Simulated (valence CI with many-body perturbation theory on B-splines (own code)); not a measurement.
# E1 transitions of Fl32+

Computed by configuration interaction combined with many-body perturbation theory (CI+MBPT): four valence electrons over a frozen Dirac-Fock core [Xe] 4f14 5d10, radial functions for each j: 7 s, 7 p, 7 d, 7 f, 4 g, 2 h, with the one-electron correlation potential Σ1, the two-electron term Σ2, the three-electron term Σ3, Breit, model QED; selected CI, second order for the rest, scaled by the run's own slope (own B-spline code, finite nucleus).

No measured spectrum was set against this ion. As an estimate, large intervals hold to a few tenths of a per cent, small ones and those within an open d or f shell to about a per cent. The start configuration was taken from a lighter ion of the sequence.

Lines 201 to 250 of 546 in falling wavelength, among levels below 407890 cm⁻¹, chosen from the strongest by gf and those to the six lowest levels. Wavelengths and rates use the calculated energies. Electric multipoles are in the length gauge, E1 and E2 with the static RPA response of the core. Weak lines are less certain than strong ones. Lines between different terms over intervals too small for the method are left out, as are lines whose strength nearly cancels. Where a level lies close to another of its J and parity, the split of strength between their lines is uncertain. The highest levels of a list are the least certain.

Levels are named by their leading jj configuration (3d3/2^4 stands for four electrons in 3d with j = 3/2), which in mixed levels can hold well under half, so a name can repeat and another be missing. Letters in brackets count levels of one name in rising energy.

| λ vac (nm) | Upper | Lower | A (s⁻¹) | S (a.u.) with core polarisation | S without |
| --- | --- | --- | --- | --- | --- |
| 81.87 | (5f7/2^3 6s) J=5 [a] | (5f5/2 5f7/2^3) J=5 [a] | 4.30e+04 | 1.28e-04 | 1.89e-04 |
| 81.76 | (5f5/2 5f7/2^2 6s) J=5 [c] | (5f5/2^2 5f7/2^2) J=6 [b] | 6.65e+04 | 1.97e-04 | 2.90e-04 |
| 81.30 | (5f5/2 5f7/2^2 6s) J=4 [a] | (5f5/2^2 5f7/2^2) J=5 [a] | 3.83e+04 | 9.14e-05 | 1.33e-04 |
| 80.77 | (5f5/2^2 5f7/2 6s) J=7 [a] | (5f5/2^3 5f7/2) J=6 [a] | 1.64e+04 | 6.38e-05 | 9.43e-05 |
| 80.65 | (5f5/2 5f7/2^2 6s) J=3 [f] | (5f5/2 5f7/2^3) J=2 [b] | 1.17e+05 | 2.12e-04 | 3.15e-04 |
| 80.63 | (5f5/2 5f7/2^2 6s) J=7 [c] | (5f5/2^2 5f7/2^2) J=6 [c] | 6.21e+04 | 2.41e-04 | 3.63e-04 |
| 80.47 | (5f5/2^2 5f7/2 6s) J=1 [a] | (5f5/2^3 5f7/2) J=2 [a] | 1.29e+05 | 9.94e-05 | 1.45e-04 |
| 80.23 | (5f5/2 5f7/2^3) J=5 [f] | (5f5/2^2 5f7/2 6s) J=5 [c] | 3.06e+04 | 8.57e-05 | 1.30e-04 |
| 79.77 | (5f5/2^2 5f7/2 6s) J=3 [a] | (5f5/2^3 5f7/2) J=4 [a] | 2.65e+04 | 4.64e-05 | 6.84e-05 |
| 79.62 | (5f5/2 5f7/2^2 6s) J=8 [a] | (5f5/2^2 5f7/2^2) J=8 [a] | 1.48e+04 | 6.29e-05 | 9.36e-05 |
| 79.53 | (5f5/2 5f7/2^3) J=6 [d] | (5f5/2^2 5f7/2 6s) J=7 [a] | 6.67e+04 | 2.15e-04 | 3.23e-04 |
| 79.45 | (5f5/2 5f7/2^2 6s) J=2 [e] | (5f5/2 5f7/2^3) J=2 [b] | 7.65e+04 | 9.47e-05 | 1.40e-04 |
| 79.19 | (5f5/2^2 5f7/2 6s) J=3 [b] | (5f5/2^3 5f7/2) J=3 [b] | 1.19e+05 | 2.04e-04 | 3.02e-04 |
| 79.12 | (5f5/2 5f7/2^2 6s) J=7 [c] | (5f5/2^2 5f7/2^2) J=7 [b] | 2.96e+04 | 1.09e-04 | 1.60e-04 |
| 79.04 | (5f5/2^2 5f7/2 6s) J=5 [b] | (5f5/2^3 5f7/2) J=4 [a] | 1.48e+04 | 3.98e-05 | 5.72e-05 |
| 78.86 | (5f5/2 5f7/2^2 6s) J=6 [b] | (5f5/2^2 5f7/2^2) J=5 [a] | 3.36e+04 | 1.06e-04 | 1.55e-04 |
| 78.58 | (5f5/2 5f7/2^2 6s) J=6 [c] | (5f5/2^2 5f7/2^2) J=5 [b] | 3.59e+04 | 1.12e-04 | 1.66e-04 |
| 78.44 | (5f5/2^2 5f7/2 6s) J=6 [c] | (5f5/2^3 5f7/2) J=5 [b] | 2.45e+05 | 7.58e-04 | 1.13e-03 |
| 78.43 | (5f5/2^2 5f7/2 6s) J=2 [b] | (5f5/2^3 5f7/2) J=3 [a] | 1.32e+05 | 1.57e-04 | 2.31e-04 |
| 78.36 | (5f5/2^2 5f7/2 6s) J=5 [d] | (5f5/2^3 5f7/2) J=4 [b] | 3.53e+05 | 9.23e-04 | 1.36e-03 |
| 78.25 | (5f5/2 5f7/2^2 6s) J=5 [c] | (5f5/2^2 5f7/2^2) J=4 [b] | 1.33e+05 | 3.46e-04 | 5.08e-04 |
| 78.01 | (5f5/2^2 5f7/2 6s) J=5 [c] | (5f5/2^3 5f7/2) J=5 [b] | 1.27e+05 | 3.27e-04 | 4.83e-04 |
| 77.78 | (5f5/2 5f7/2^2 6s) J=4 [f] | (5f5/2^2 5f7/2^2) J=5 [e] | 1.48e+05 | 3.10e-04 | 4.55e-04 |
| 77.59 | (5f5/2^2 5f7/2 6s) J=4 [c] | (5f5/2^3 5f7/2) J=3 [b] | 9.40e+04 | 1.95e-04 | 2.86e-04 |
| 77.55 | (5f5/2 5f7/2^2 6s) J=4 [f] | (5f5/2^2 5f7/2^2) J=3 [e] | 1.48e+05 | 3.06e-04 | 4.53e-04 |
| 77.22 | (5f5/2^2 5f7/2 6s) J=3 [b] | (5f5/2^3 5f7/2) J=3 [a] | 4.05e+04 | 6.44e-05 | 9.70e-05 |
| 76.97 | (5f5/2^2 5f7/2 6s) J=4 [e] | (5f5/2^3 5f7/2) J=3 [c] | 3.61e+04 | 7.31e-05 | 1.09e-04 |
| 76.67 | (5f7/2^3 6s) J=6 | (5f5/2 5f7/2^3) J=5 [a] | 3.97e+04 | 1.15e-04 | 1.66e-04 |
| 76.25 | (5f5/2 5f7/2^2 6s) J=3 [a] | (5f5/2^2 5f7/2^2) J=4 [a] | 8.46e+04 | 1.30e-04 | 1.93e-04 |
| 76.20 | (5f5/2^2 5f7/2 6s) J=2 [c] | (5f5/2^3 5f7/2) J=2 [b] | 6.07e+04 | 6.63e-05 | 9.69e-05 |
| 76.13 | (5f7/2^3 6s) J=6 | (5f5/2 5f7/2^3) J=6 [a] | 7.15e+04 | 2.02e-04 | 3.00e-04 |
| 75.98 | (5f5/2^2 5f7/2 6s) J=8 | (5f5/2^3 5f7/2) J=8 | 1.20e+05 | 4.41e-04 | 6.53e-04 |
| 75.89 | (5f5/2 5f7/2^2 6s) J=3 [e] | (5f5/2^2 5f7/2^2) J=3 [e] | 2.14e+05 | 3.24e-04 | 4.73e-04 |
| 75.70 | (5f5/2^2 5f7/2 6s) J=4 [c] | (5f5/2^3 5f7/2) J=3 [a] | 6.00e+04 | 1.16e-04 | 1.67e-04 |
| 75.61 | (5f5/2^3 6s) J=2 [b] | (5f5/2^4) J=2 | 2.25e+04 | 2.40e-05 | 3.78e-05 |
| 75.57 | (5f5/2^2 5f7/2 6s) J=1 [a] | (5f5/2^3 5f7/2) J=1 [a] | 1.79e+04 | 1.15e-05 | 1.67e-05 |
| 75.38 | (5f5/2^2 5f7/2 6s) J=4 [d] | (5f5/2^3 5f7/2) J=4 [b] | 3.29e+05 | 6.26e-04 | 9.29e-04 |
| 75.32 | (5f5/2 5f7/2^2 6s) J=4 [b] | (5f5/2^2 5f7/2^2) J=5 [a] | 1.09e+05 | 2.08e-04 | 3.11e-04 |
| 75.29 | (5f5/2 5f7/2 6s^2) J=3 | (5f5/2^2 5f7/2 6s) J=2 [c] | 6.38e+04 | 9.41e-05 | 1.41e-04 |
| 75.10 | (5f5/2^2 5f7/2 6s) J=4 [a] | (5f5/2^3 5f7/2) J=5 [a] | 8.68e+03 | 1.63e-05 | 2.39e-05 |
| 75.08 | (5f7/2^3 6s) J=4 | (5f5/2 5f7/2^3) J=5 [a] | 1.41e+05 | 2.65e-04 | 3.95e-04 |
| 74.68 | (5f5/2 5f7/2^2 6s) J=3 [d] | (5f5/2^2 5f7/2^2) J=3 [d] | 4.19e+04 | 6.03e-05 | 8.69e-05 |
| 74.65 | (5f5/2 5f7/2^2 6s) J=1 [b] | (5f5/2^2 5f7/2^2) J=0 [a] | 1.43e+05 | 8.80e-05 | 1.30e-04 |
| 74.27 | (5f5/2^2 5f7/2 6s) J=8 | (5f5/2^3 5f7/2) J=7 | 5.32e+04 | 1.83e-04 | 2.70e-04 |
| 74.09 | (5f5/2 5f7/2^2 6s) J=6 [d] | (5f5/2^2 5f7/2^2) J=7 [b] | 7.19e+04 | 1.88e-04 | 2.80e-04 |
| 74.01 | (5f5/2 5f7/2^2 6s) J=4 [b] | (5f5/2^2 5f7/2^2) J=4 [a] | 7.08e+04 | 1.27e-04 | 1.89e-04 |
| 73.91 | (5f5/2 5f7/2^2 6s) J=4 [c] | (5f5/2^2 5f7/2^2) J=4 [b] | 7.77e+04 | 1.39e-04 | 2.10e-04 |
| 73.37 | (5f7/2^3 6s) J=2 | (5f5/2 5f7/2^3) J=1 [a] | 9.88e+04 | 9.63e-05 | 1.45e-04 |
| 73.20 | (5f5/2 5f7/2^2 6s) J=3 [d] | (5f5/2^2 5f7/2^2) J=2 [d] | 6.37e+04 | 8.64e-05 | 1.28e-04 |
| 73.00 | (5f5/2 5f7/2^3) J=2 [d] | (5f5/2^3 6s) J=3 | 7.83e+04 | 7.52e-05 | 1.12e-04 |

Cost: the calculation behind this needed 2.9 min of wall time on one thread of Intel Xeon at 2.3 GHz. The host was shared, so the time is rough.
